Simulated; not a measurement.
Am66+, 29 electrons, occupied as [Ar] 3d10 4s1. Calculated with a radial shooting solver on a logarithmic mesh with Libxc functionals: scalar-relativistic Kohn-Sham, LB94 model potential, spin-polarised, spherical densities, finite nucleus; open shells are filled with parallel spins first (spin-orbit coupling, left out, can overturn this in heavy ions); Fermi nuclear charge, rms radius 5.9048 fm.

Radial electron density D(r) = 4 pi r^2 rho(r):

```
   r/bohr * D(r) (the largest magnitude, 182, reaches the edge; | marks zero)
 0.001071 |        *
 0.001208 |         *
 0.001362 |          *
 0.001535 |            *
 0.001717 |              *
 0.001936 |                *
 0.002183 |                  *
 0.002442 |                     *
 0.002753 |                       *
 0.003104 |                          *
   0.0035 |                             *
 0.003914 |                               *
 0.004413 |                                  *
 0.004976 |                                    *
  0.00561 |                                      *
 0.006275 |                                       *
 0.007075 |                                        *
 0.007978 |                                         *
 0.008995 |                                        *
  0.01006 |                                        *
  0.01134 |                                      *
  0.01279 |                                     *
  0.01431 |                                    *
  0.01613 |                                   *
  0.01819 |                                   *
   0.0205 |                                     *
  0.02293 |                                       *
  0.02586 |                                           *
  0.02916 |                                               *
  0.03287 |                                                   *
  0.03677 |                                                     *
  0.04146 |                                                      *
  0.04674 |                                                    *
  0.05228 |                                                 *
  0.05895 |                                             *
  0.06646 |                                         *
  0.07494 |                                       *
  0.08382 |                                        *
   0.0945 |                                           *
   0.1066 |                                              *
   0.1201 |                                              *
   0.1344 |                                           *
   0.1515 |                                    *
   0.1708 |                           *
   0.1926 |                  *
   0.2154 |           *
   0.2429 |      *
   0.2739 |   *
   0.3063 | *
   0.3454 |*
   0.3894 |*
   0.4391 *
   0.4911 *
   0.5537 *
   0.6243 *
   0.7039 *
   0.7873 *
```

D(r) has 3 maxima, at r = 0.00798, 0.0405, 0.115 bohr, and minima at 0.0168, 0.0761 bohr, inside which lie 1.86, 11.04 electrons.

Timing: the run behind this took 0.2 s (wall time) on one thread (processor not recorded).
